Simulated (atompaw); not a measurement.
## Building the PAW (atompaw) potential for Ra (PBE, scalar-relativistic).

atompaw 4.2.0.5 input, output lines left out:

```
Ra 88
GGA-PBE scalarrelativistic loggrid 2001 logderivrange -5 5 251
7 7 6 4 0 0
7 0 1
7 1 0
6 2 0
0 0 0
c
c
c
c
c
v
v
c
c
c
c
v
v
c
c
c
v
c
2
3.00 2.70 2.45 2.70
n
n
y
1.2
n
custom rrkj vanderbiltortho sinc
bessel
1.95
3.00
2.90
3.00
3.00
3.00
```

All-electron outer shells of the reference configuration (PBE, scalar-relativistic, ld1.x):

```json
{"shell": "5d", "level (eV)": "-74.92", "outermost node (bohr)": "0.46", "outermost maximum (bohr)": "0.88"}
{"shell": "6s", "level (eV)": "-40.65", "outermost node (bohr)": "0.86", "outermost maximum (bohr)": "1.53"}
{"shell": "6p", "level (eV)": "-22.20", "outermost node (bohr)": "0.98", "outermost maximum (bohr)": "1.84"}
{"shell": "7s", "level (eV)": "-7.71", "outermost node (bohr)": "1.98", "outermost maximum (bohr)": "3.80"}
{"shell": "6d", "level (eV)": "-6.12", "outermost node (bohr)": "1.22", "outermost maximum (bohr)": "2.82"}
{"shell": "7p", "level (eV)": "-4.66", "outermost node (bohr)": "2.51", "outermost maximum (bohr)": "5.07"}
```

(1) Is a potential produced?

## Answers

(1) No. atompaw 4.2.0.5 stopped with "atompaw: The overlap operator has at least one negative eigenvalue!": the overlap operator built from these waves and projectors is not positive definite.

Timing: the atompaw run behind this lasted 10 s of wall time on one thread (processor not recorded).
